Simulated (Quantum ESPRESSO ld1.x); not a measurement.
Species: the fermium ion Fm3+. Configuration: [Rn] 5f11 (the NIST ground configuration). Calculated with ld1.x of Quantum ESPRESSO 7.5: Dirac Kohn-Sham, PW91, spin-unpolarised, spherical densities, point nucleus; open shells are shared between the two j in proportion to 2j + 1.

Unscreened Slater integrals over Kohn-Sham orbitals (hartree). Large and small components are both included.

integral           value
F0(5f7/2,5f7/2)  0.84420
F2(5f7/2,5f7/2)  0.41732
F4(5f7/2,5f7/2)  0.27210
F6(5f7/2,5f7/2)  0.19969
F0(5f7/2,5f5/2)  0.85638
F2(5f7/2,5f5/2)  0.42367
F4(5f7/2,5f5/2)  0.27643
G2(5f7/2,5f5/2)  0.42294
G4(5f7/2,5f5/2)  0.27605
G6(5f7/2,5f5/2)  0.20269
F0(5f7/2,6p3/2)  0.63810
F2(5f7/2,6p3/2)  0.27007
G2(5f7/2,6p3/2)  0.16532
G4(5f7/2,6p3/2)  0.12345
F0(5f7/2,6p1/2)  0.71957
G4(5f7/2,6p1/2)  0.17609
F0(5f7/2,6s1/2)  0.76769
G3(5f7/2,6s1/2)  0.23732
F0(5f5/2,5f5/2)  0.86908
F2(5f5/2,5f5/2)  0.43066
F4(5f5/2,5f5/2)  0.28130
F0(5f5/2,6p3/2)  0.64272
F2(5f5/2,6p3/2)  0.26689
G2(5f5/2,6p3/2)  0.15715
G4(5f5/2,6p3/2)  0.11830
F0(5f5/2,6p1/2)  0.72635
G2(5f5/2,6p1/2)  0.23521
F0(5f5/2,6s1/2)  0.77599
G3(5f5/2,6s1/2)  0.23283
F0(6p3/2,6p3/2)  0.55560
F2(6p3/2,6p3/2)  0.30449
F0(6p3/2,6p1/2)  0.59749
G2(6p3/2,6p1/2)  0.29883
F0(6p3/2,6s1/2)  0.61895
G1(6p3/2,6s1/2)  0.35142
F0(6p1/2,6p1/2)  0.65590
F0(6p1/2,6s1/2)  0.68728
G1(6p1/2,6s1/2)  0.47385
F0(6s1/2,6s1/2)  0.72499

The calculation behind this took 1.1 s of wall time on one thread (processor not recorded).
